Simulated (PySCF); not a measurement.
## Structure from NMR data

Molecular formula: C₄H₁₂O₂Si₃. Simulated spectra:

1H NMR (600 MHz, computed): δ 5.31 (m, 1H), 5.16 (m, 1H), 3.84 (s, 3H), 3.28 (s, 3H), 1.94 (s, 1H), 0.27 (m, 3H).

13C{1H} NMR (computed): δ 100.0 (CH), 91.1 (C), 50.4 (CH3), 0.6 (CH3).

PySCF calculation with coordinates at the GFN2-xTB level and shielding tensors at PBE0/pcSseg-1 (GIAO); single conformer, relativity neglected, no solvent, fast rotation and ring inversion assumed for equivalent nuclei.

Scale: 1H (31.72 ppm), 13C (186.93 ppm) against TMS (reference shieldings calculated alike).

**Question.** Choose the structure that fits.
A. C/C(=C/C(=O)O)[SiH]([SiH3])[SiH3]
B. C/C(=C\C=O)[SiH2]O[SiH2][SiH3]
C. C#C[Si@@]([SiH3])(OC)O[SiH2]C
D. O=C(O)[C@@H]([SiH3])[Si@H]1C[C@@H]1[SiH3]

**Answer.** C. 

- The formula gives 2 degrees of unsaturation (no ring in the answer).
- 4 carbon signals for 4 carbons: no two carbons are equivalent.
- Carbon types of the structure: 1 × C, 1 × CH, 2 × CH3, leaving 5 H on heteroatoms.
- δC 100.0: terminal alkyne carbon; sp carbons lie upfield of alkene carbons because the cylindrical π system leaves one tensor component strongly shielded.
- δC 91.1: alkyne carbon; the triple bond shields along its axis, which puts it between sp3 and sp2 carbons.
- δC 50.4: methyl carbon bonded to O; pulled downfield by the heteroatom.
- δH 3.84: hydrogen on a methyl carbon bonded to O; its carbon carries O, hence the downfield position.
- δH 1.94: hydrogen on a terminal alkyne carbon; it lies on the axis of the triple bond, in its shielding cone.

The others: C/C(=C\C=O)[SiH2]O[SiH2][SiH3] has carbons computed at 193.6, 175.2, 139.2, 22.3, with a different DEPT pattern; C/C(=C/C(=O)O)[SiH]([SiH3])[SiH3] would give 4 signals for carbon-bound and other non-exchanging H, not 6; O=C(O)[C@@H]([SiH3])[Si@H]1C[C@@H]1[SiH3] would give 7 signals for carbon-bound and other non-exchanging H, not 6.

Shifts are as computed. Against solution values, carbons near 30 ppm lie about +3 ppm off and those near 130 ppm about +5 ppm. Of 1309 compounds with measured shifts, 239 miss one by over three times the rms of a fit or turn the order of signals round; such compounds aren't used in these exercises. Multiplicities follow the n + 1 count of equivalent neighbours, as no J values were calculated; m marks all less simple cases, F and P coupling included.

Run times: 4 timed runs behind this (PBE0/pcSseg-1 NMR shielding; inputs of 21 atoms) took 99 s to 2.1 min of wall time each, on one thread of Arm Neoverse N1. The hosts were shared, so the times are rough.
